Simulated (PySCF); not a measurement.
Gas-phase reaction: 4 H2O + 4 C3H4 (allene) = C6H5OH (phenol) + 3 C2H5OH

Computed with PySCF and rigid-rotor harmonic-oscillator thermochemistry at 1 bar. Table values come from the NASA 1993 polynomials. † marks an energy on the PBE0/def2-TZVP geometry and frequencies. CCSD(T) freezes the core. All species are closed-shell singlets. CCSD(T) isn't extrapolated to the basis-set limit. The table's entry may be an old estimate for C6H5OH (phenol) (not checked at source).

```json
[
 {"level": "table", "ΔH°(298 K), kJ": "-597.6"},
 {"level": "CCSD(T)/def2-SVP†", "ΔH°(298 K), kJ": "[?]"},
 {"level": "M06-2X/def2-TZVP†", "ΔH°(298 K), kJ": "-631.3"},
 {"level": "PBE0/def2-SVP†", "ΔH°(298 K), kJ": "[?]"},
 {"level": "LDA/def2-TZVP†", "ΔH°(298 K), kJ": "-796.6"},
 {"level": "ωB97M-V/def2-TZVP†", "ΔH°(298 K), kJ": "[?]"}
]
```

**Question.** Complete the blanks.

**Answer.** 
- CCSD(T)/def2-SVP†, ΔH°(298 K), kJ: -685.6
- PBE0/def2-SVP†, ΔH°(298 K), kJ: -791.5
- ωB97M-V/def2-TZVP†, ΔH°(298 K), kJ: -630.3
